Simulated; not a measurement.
Task: Ra4+, 84 electrons, occupied as [Hg] 6p4. Calculated with a radial shooting solver on a logarithmic mesh with Libxc functionals: scalar-relativistic Kohn-Sham, PBEsol, spin-unpolarised, spherical densities, finite nucleus; Fermi nuclear charge, rms radius 5.7211 fm. Some entries of the table are withheld. Estimate them.

orbital  occ.  eigenvalue (hartree)  <1/r> (bohr^-1)
1s          2             -3826.490            113.4
2s          2             -704.4648            26.71
2p          6             -594.2159              (1)
3s          2             -175.7957            9.878
3p          6             -144.8061            8.772
3d         10                   (2)            8.180
4s          2             -44.15929            4.293
4p          6             -34.01281            3.815
4d         10             -23.14908            3.443
4f         14                   (3)            3.087
5s          2                   (4)            1.893
5p          6              -7.23783            1.636
5d         10              -3.90659              (5)
6s          2              -2.57748           0.8056
6p          4              -1.83808           0.6639

Result: 
(1) 2p <1/r> (bohr^-1): 22.83
(2) 3d eigenvalue (hartree): -115.9661
(3) 4f eigenvalue (hartree): -11.40454
(4) 5s eigenvalue (hartree): -10.27571
(5) 5d <1/r> (bohr^-1): 1.328

The run behind this took 0.15 s of wall time on one thread (processor not recorded).
